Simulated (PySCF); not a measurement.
Bonding in (Me)3Ti-S-SiH3

Compound: (Me)3Ti-S-SiH3, C₃H₁₂SSiTi (singlet state).
Z-matrix (Å and degrees, PBE0-D3(BJ)/def2-SVP geometry), rows numbered from 1:
```
Ti
C   1  2.0490
C   1  2.0388  2  107.40
C   1  2.0480  2  108.58  3   113.18
S   1  2.3027  2  114.98  3  -120.50
Si  5  2.1362  1   93.44  2   -55.56
H   2  1.1035  1  109.69  3  -134.91
H   2  1.1047  1  107.78  3   -16.22
H   2  1.1028  1  111.56  3   103.62
H   3  1.1036  1  109.64  2    69.99
H   3  1.1036  1  109.03  2   -50.10
H   3  1.1032  1  109.21  2  -169.84
H   4  1.1039  1  108.18  2  -163.33
H   4  1.1014  1  113.39  2    75.40
H   4  1.1048  1  107.50  2   -45.57
H   6  1.4990  5  109.45  1    -3.25
H   6  1.4918  5  110.78  1   116.15
H   6  1.4917  5  110.28  1  -122.21
```

Bond orders from the PBE0/pcSseg-1 (pcSseg-2 on Ti) density (PySCF). Isolated species at its PBE0-D3(BJ)/def2-SVP geometry, gas phase.

Question: Give the Mayer order of every bond between heavy atoms, beside its length.

Answer: 
| bond | length (Å) | Mayer order |
| --- | --- | --- |
| Ti1–C2 | 2.049 | 1.016 |
| Ti1–C3 | 2.039 | 1.004 |
| Ti1–C4 | 2.048 | 1.016 |
| Ti1–S5 | 2.303 | 1.082 |
| S5–Si6 | 2.136 | 0.929 |

Question: And the bonds to hydrogen?

Answer: C–H: 0.92 to 0.93 (9 bonds); H–Si: 0.85 to 0.93 (3 bonds).

Question: Sum the orders of all bonds at each heavy atom with more than one neighbour.

Answer: Ti1 4.118, C2 3.775, C3 3.768, C4 3.776, S5 2.011, Si6 3.635. Orders between atoms that aren't bonded are not in these sums.

Mayer orders depend on the basis set.

The run behind these numbers computed NMR shieldings as well. The run took 60 s (grids of density and orbitals included) on Arm Neoverse V1, one thread, no GPU (shared host), and the process peaked at 1.2 GiB of memory.
